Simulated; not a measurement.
The numbers below are computed, except where a source is named.
The bohrium ion Bh3+, 104 electrons, occupied as [Rn] 5f14 6d4 (the NIST ground configuration). Code: a radial shooting solver on a logarithmic mesh with Libxc functionals. Model: scalar-relativistic Kohn-Sham, SCAN, spin-polarised, spherical densities, finite nucleus; open shells are filled with parallel spins first (spin-orbit coupling, left out, can overturn this in heavy ions); meta-GGA in the generalised Kohn-Sham scheme; Fermi nuclear charge, rms radius 5.97 fm (estimated from 0.836 A^(1/3) + 0.57 fm).

Local quantities along the radius. ELF = 1/(1 + alpha^2) is the electron localisation function; alpha = (tau - tau_W)/tau_unif compares the Pauli kinetic energy density with that of the uniform gas (summed over spins). tau is taken from the large components.

| r (bohr) | ELF | alpha |
|---|---|---|
| 0.0009963 | 1.000 | 0.01856 |
| 0.00116 | 1.000 | 0.02089 |
| 0.00135 | 0.999 | 0.02378 |
| 0.001559 | 0.999 | 0.02720 |
| 0.001815 | 0.999 | 0.03178 |
| 0.002113 | 0.999 | 0.03773 |
| 0.00246 | 0.998 | 0.04564 |
| 0.002864 | 0.997 | 0.05634 |
| 0.003334 | 0.995 | 0.07120 |
| 0.003851 | 0.992 | 0.09101 |
| 0.004483 | 0.986 | 0.1212 |
| 0.005219 | 0.973 | 0.1663 |
| 0.006075 | 0.948 | 0.2351 |
| 0.007073 | 0.896 | 0.3412 |
| 0.008168 | 0.805 | 0.4929 |
| 0.009509 | 0.657 | 0.7222 |
| 0.01107 | 0.492 | 1.016 |
| 0.01289 | 0.374 | 1.293 |
| 0.015 | 0.334 | 1.411 |
| 0.01733 | 0.371 | 1.302 |
| 0.02017 | 0.478 | 1.045 |
| 0.02348 | 0.613 | 0.7939 |
| 0.02734 | 0.714 | 0.6326 |
| 0.03182 | 0.753 | 0.5732 |
| 0.03675 | 0.726 | 0.6151 |
| 0.04279 | 0.617 | 0.7884 |
| 0.04981 | 0.452 | 1.101 |
| 0.05799 | 0.352 | 1.357 |
| 0.06751 | 0.390 | 1.252 |
| 0.07859 | 0.538 | 0.9266 |
| 0.09076 | 0.666 | 0.7084 |
| 0.1057 | 0.694 | 0.6648 |
| 0.123 | 0.585 | 0.8426 |
| 0.1432 | 0.393 | 1.243 |
| 0.1667 | 0.338 | 1.399 |
| 0.1925 | 0.477 | 1.047 |
| 0.2241 | 0.660 | 0.7180 |
| 0.2609 | 0.707 | 0.6439 |
| 0.3038 | 0.598 | 0.8192 |
| 0.3536 | 0.369 | 1.309 |
| 0.4084 | 0.294 | 1.551 |
| 0.4754 | 0.462 | 1.078 |
| 0.5535 | 0.636 | 0.7559 |
| 0.6444 | 0.635 | 0.7578 |
| 0.7501 | 0.540 | 0.9236 |
| 0.8663 | 0.463 | 1.078 |
| 1.009 | 0.457 | 1.090 |
| 1.174 | 0.508 | 0.9832 |
| 1.367 | 0.552 | 0.9000 |
| 1.591 | 0.537 | 0.9285 |
| 1.852 | 0.466 | 1.070 |
| 2.139 | 0.375 | 1.290 |
| 2.491 | 0.260 | 1.689 |
| 2.899 | 0.143 | 2.451 |
| 3.375 | 0.058 | 4.028 |
| 3.929 | 0.016 | 7.790 |
| 4.538 | 0.003 | 17.44 |
| 5.283 | 0.000 | 50.84 |
| 6.15 | 0.000 | 191.5 |

On this mesh the ELF has minima near r = 0.015, 0.058, 0.17, 0.41, 1.0 bohr, which separate the shells, and maxima near 0.032 (0.75), 0.11 (0.69), 0.26 (0.71), 0.55 (0.64), 1.4 (0.55).

Cost: the calculation behind this needed 0.36 s of wall time on one thread (processor not recorded).
